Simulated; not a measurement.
Consider the formal exchange of groups at a C–C bond: `C[CH](F)[ZnH]` + SiH₄ → `F[CH]([SiH3])[ZnH]` + CH₄.

Computed with an electronic-structure code on PBE0-D4/def2-TZVP structures; ΔE is electronic, products minus reactants. CCSD(T)/CBS is the MP2 limit (def2-TZVPP, def2-QZVPP) plus CCSD(T) − MP2 in def2-TZVPP, frozen cores. This one scheme is used for every species. Functionals use def2-TZVPP. Scalar relativity is left out up to krypton.

```
             level  ΔE (kJ/mol)  difference from CCSD(T)/CBS
         r2SCAN-D4        -34.2                         -2.2
           PBE0-D4        -32.6                         -0.6
            r2SCAN        -33.7                         -1.7
     HF/def2-TZVPP        -23.8                          8.2
    MP2/def2-TZVPP        -31.2                          0.8
SCS-MP2/def2-TZVPP        -28.4                          3.6
   CCSD/def2-TZVPP        -28.0                          4.0
CCSD(T)/def2-TZVPP        -29.2                          2.8
     MP2/CBS(def2)        -34.0                         -2.0
    CCSD/CBS(def2)        -30.8                          1.2
       CCSD(T)/CBS        -32.0                            0
```

Largest T1 diagnostic among the species: 0.015.

In def2-TZVPP, CCSD(T) changes the Hartree–Fock value by −5.4 kJ/mol (the triples alone add −1.2 kJ/mol) and MP2 by −7.4 kJ/mol. The D4 term adds −3.0 kJ/mol with B3LYP and −1.7 kJ/mol with PBE0; it sums over pairs of atoms, weighted by their polarisabilities, and B3LYP, whose exchange is more repulsive, gets the larger term.

B3LYP here is the variant with VWN-RPA as its local correlation; programs differ in this.

Wall-clock times of runs on species here (5 to 9 atoms): CCSD(T)/def2-TZVPP single point (2 runs), 0.55 to 1 s each on 2 threads; r2SCAN-D4/def2-TZVPP single point (4 runs), 0.6 to 4 s each on 2 to 4 threads; CCSD(T)/def2-QZVPP single point (2 runs), 4.8 to 12 s each on 2 threads; PBE0-D4/def2-TZVP relaxation (4 runs), 0.85 to 19 s each on 2 to 4 threads. They ran on AMD EPYC 7R43 or Arm Neoverse V2 (where recorded). Some hosts were shared with other jobs. The program was a development build.
